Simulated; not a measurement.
All-electron atom: Ho3+ in [Xe] 4f9 5f1 (not the ground configuration).

All-electron calculation, scalar-relativistic Kohn-Sham, PBE, spin-polarised, spherical densities, point nucleus; open shells are filled with parallel spins first (spin-orbit coupling, left out, can overturn this in heavy ions). Program: a radial shooting solver on a logarithmic mesh with Libxc functionals.

Energy parts (hartree):
| part | energy |
|---|---|
| total | -12613.7943 |
| kinetic | 13643.8782 |
| electron-nucleus | -30807.2942 |
| Hartree | 4818.3315 |
| exchange-correlation | -268.7098 |

Orbitals (lengths in bohr, moments of r in powers of bohr; r(90%) holds 90 % of the orbital's charge):
orbital,occ.,eigenvalue (hartree),r(90%)
1s up,1,-2041.316,0.0376
1s down,1,-2041.316,0.0376
2s up,1,-342.8898,0.136
2s down,1,-342.8879,0.136
2p up,3,-303.9347,0.127
2p down,3,-303.9333,0.127
3s up,1,-78.02164,0.337
3s down,1,-77.93785,0.337
3p up,3,-66.12041,0.343
3p down,3,-66.03682,0.342
3d up,5,-51.01846,0.324
3d down,5,-50.95469,0.323
4s up,1,-16.89135,0.743
4s down,1,-16.71293,0.743
4p up,3,-12.96322,0.797
4p down,3,-12.78768,0.797
4d up,5,-7.65725,0.887
4d down,5,-7.48502,0.889
4f up,7,-1.84125,1.24
4f down,2,-1.68343,1.28
5s up,1,-3.34150,1.75
5s down,1,-3.26024,1.76
5p up,3,-2.34914,2.03
5p down,3,-2.28750,2.05
5d up,0,-1.15701,2.88
5d down,0,-1.11979,2.89
5f up,1,-0.44535,6.09
6s up,0,-1.01301,4.08
6s down,0,-0.97580,4.00

The highest occupied level is 5f up at -12.119 eV. The configuration is held as typed, so some empty levels lie below it. Summed over all electrons, <r^2> = 50.22 bohr^2, which gives a Langevin (diamagnetic) susceptibility term of -39.8 x 10^-6 cm^3/mol. The density falls to 0.001 e/bohr^3 at r = 4.48 bohr. Spin moment in Bohr magnetons: 6.

Run time: the run behind this took 0.31 s of wall time on one thread (processor not recorded).
